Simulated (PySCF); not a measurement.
# ¹⁷O chemical shifts

- GFN2-xTB structure
- NMR shieldings at PBE0/pcSseg-1/GIAO
- run in PySCF 2.14
- a single conformation, no relativistic terms, averaged over atoms made equivalent by symmetry, fast rotation or ring inversion, no solvent model

Shieldings were converted by a linear fit to measured shifts: ¹⁷O: δ = 266.70 − 0.911σ (rms 10.7 ppm, 155 shifts, 12.2 ppm with the 3 outliers that the fit left out vs liquid water, solution or neat liquid). Occasional misses reach two or three times the rms, and more in compound classes unlike the fitted ones.

(1) Give the ¹⁷O shifts of `O=C1CO[C@@H](F)C1`, `CC(=S)[C@H]1CC(=O)O1`, `CC(=O)CSC=C=O`, `CSc1ccc(O)o1`.

(2) Match the shifts 533.8, 235.7, 31.7 ppm to `CSc1ccc(S[SiH3])o1`, `CSc1cc(O[SiH3])cs1`, `O=Cc1[nH]ncp1`.

Results:

(1) 
```
                                              compound                environment  δ (ppm)
       [O:1]=[C:2]1[CH2:3][O:4][C@@H:5]([F:6])[CH2:7]1          O1: ketone oxygen    558.9
       [O:1]=[C:2]1[CH2:3][O:4][C@@H:5]([F:6])[CH2:7]1           O4: ether oxygen     50.4
[CH3:1][C:2](=[S:3])[C@H:4]1[CH2:5][C:6](=[O:7])[O:8]1  O7: ester carbonyl oxygen    367.2
[CH3:1][C:2](=[S:3])[C@H:4]1[CH2:5][C:6](=[O:7])[O:8]1    O8: ester alkoxy oxygen    244.7
    [CH3:1][C:2](=[O:3])[CH2:4][S:5][CH:6]=[C:7]=[O:8]          O3: ketone oxygen    574.9
    [CH3:1][C:2](=[O:3])[CH2:4][S:5][CH:6]=[C:7]=[O:8]        O8: carbonyl oxygen    284.9
     [CH3:1][S:2][c:3]1[cH:4][cH:5][c:6]([OH:7])[o:8]1   O8: aromatic ring oxygen    213.4
     [CH3:1][S:2][c:3]1[cH:4][cH:5][c:6]([OH:7])[o:8]1     O7: phenol-type oxygen     58.7
```

(2) 533.8: O=Cc1[nH]ncp1 (aldehyde oxygen); 235.7: CSc1ccc(S[SiH3])o1 (aromatic ring oxygen); 31.7: CSc1cc(O[SiH3])cs1 (oxygen bonded to C, Si).

Cost: 7 timed runs behind this (PBE0/pcSseg-1 NMR shielding; inputs of 10 to 17 atoms) needed 12 to 88 s of wall time each (median 36 s), on one thread of Arm Neoverse V1 or Arm Neoverse V2 (where recorded). Some hosts were shared with other jobs, which can slow a run.
